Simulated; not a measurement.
Isoelectronic series with 7 electrons, all held in the configuration [He] 2s2 2p3, which need not be the ground one along the series. All-electron calculation, scalar-relativistic Kohn-Sham, PBEsol, spin-polarised, spherical densities, point nucleus; open shells are filled with parallel spins first (spin-orbit coupling, left out, can overturn this in heavy ions). Program: a radial shooting solver on a logarithmic mesh with Libxc functionals. Total energies (hartree) and mean radii <r> (bohr) (* marks an orbital that is empty in some or all of the ions):

ion     E (hartree)  2p down*    2p up  2s down
Nb34+   -2611.31692    0.1306   0.1298   0.1515
Pd39+   -3330.12712    0.1148   0.1142   0.1329
Sb44+   -4144.44719    0.1022   0.1018   0.1181
Ba49+    -5058.2098   0.09204  0.09167   0.1059
Pm54+    -6076.0877   0.08356  0.08325  0.09574
Dy59+    -7203.6406   0.07639  0.07614  0.08703
Lu64+    -8447.5100   0.07025  0.07004  0.07949
Os69+    -9815.6827   0.06492  0.06474  0.07286
Tl74+   -11317.8530   0.06025  0.06009  0.06698
Rn79+   -12965.9338   0.05611  0.05597  0.06168
Pa84+   -14774.7978   0.05242  0.05230  0.05687
Cm89+   -16763.3895   0.04910  0.04899  0.05246
Md94+   -18956.4654   0.04609  0.04600  0.04836
Sg99+   -21387.4615   0.04336  0.04328  0.04452
Rg104+  -24103.5400   0.04086  0.04078  0.04086
Lv109+  -27175.2782   0.03856  0.03849  0.03733

Timing: 16 timed runs behind this took 0.07 to 0.09 s of wall time each (median 0.08 s), on one thread (processor not recorded).
